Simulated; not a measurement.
The numbers below are computed, except where a source is named.
All-electron atom: Cf XLIV in [Kr] 4d10 4f9.

Code: a radial shooting solver on a logarithmic mesh with Libxc functionals. Model: scalar-relativistic Kohn-Sham, r2SCAN, spin-polarised, spherical densities, finite nucleus; open shells are filled with parallel spins first (spin-orbit coupling, left out, can overturn this in heavy ions); meta-GGA in the generalised Kohn-Sham scheme; Fermi nuclear charge, rms radius 5.84 fm (estimated from 0.836 A^(1/3) + 0.57 fm).

Energy parts (hartree):
| part | energy |
|---|---|
| total | -31834.9256 |
| kinetic | 38687.3316 |
| electron-nucleus | -78031.9929 |
| Hartree | 7969.8666 |
| exchange-correlation | -460.1310 |

Orbitals (lengths in bohr, moments of r in powers of bohr; <r^-3> diverges for s and p1/2; r(max) is where P^2 peaks):
\begin{tabular}{lrrrrrr}
orbital & occ. & eigenvalue (hartree) & <1/r> & <r> & <r^-3> & r(max) \\ \hline
1s down & 1 & -5048.318 & 138.0 & 0.01240 & - & 0.007209 \\
1s up & 1 & -5048.317 & 138.0 & 0.01240 & - & 0.007209 \\
2s up & 1 & -1020.104 & 32.61 & 0.05196 & - & 0.04368 \\
2s down & 1 & -1020.098 & 32.61 & 0.05196 & - & 0.04368 \\
2p up & 3 & -839.4148 & 26.22 & 0.04934 & 62530 & 0.03805 \\
2p down & 3 & -839.4060 & 26.22 & 0.04933 & 62540 & 0.03805 \\
3s up & 1 & -309.3184 & 11.99 & 0.1339 & - & 0.1240 \\
3s down & 1 & -308.9214 & 12.00 & 0.1338 & - & 0.1239 \\
3p up & 3 & -259.6181 & 10.22 & 0.1394 & 15700 & 0.1283 \\
3p down & 3 & -259.1869 & 10.23 & 0.1393 & 15750 & 0.1282 \\
3d up & 5 & -220.7384 & 9.390 & 0.1272 & 1636 & 0.1053 \\
3d down & 5 & -220.4068 & 9.402 & 0.1270 & 1642 & 0.1052 \\
4s up & 1 & -123.9110 & 5.406 & 0.2812 & - & 0.2716 \\
4s down & 1 & -123.3722 & 5.391 & 0.2816 & - & 0.2718 \\
4p up & 3 & -106.9851 & 4.732 & 0.3016 & 4650 & 0.2912 \\
4p down & 3 & -106.5004 & 4.718 & 0.3022 & 4617 & 0.2914 \\
4d up & 5 & -91.77585 & 4.329 & 0.3061 & 464.0 & 0.2906 \\
4d down & 5 & -91.28126 & 4.314 & 0.3068 & 460.2 & 0.2910 \\
4f up & 7 & -77.04985 & 4.036 & 0.2873 & 111.8 & 0.2440 \\
4f down & 2 & -76.44518 & 4.026 & 0.2883 & 111.3 & 0.2446 \\
\end{tabular}

The highest occupied level is 4f down at -2080.2 eV. The spin density at the nucleus is -118.8 e/bohr^3 (1s 0.2, 2s -25.4, 3s -428.5, 4s 334.9). The electron density at the nucleus is 1.147e+07 e/bohr^3 (large components only). The density falls to 0.001 e/bohr^3 at r = 0.93 bohr. Spin moment in Bohr magnetons: 5. For comparison, the ionisation energy in NIST's Atomic Spectra Database is 2050 eV (theoretical). In exact Kohn-Sham theory the highest level is minus the ionisation energy, but local and semilocal functionals leave it too shallow, through self-interaction and a potential that decays too fast; potentials with the right tail come closer.

Cost: the calculation behind this took 0.18 s of wall time on one thread (processor not recorded).
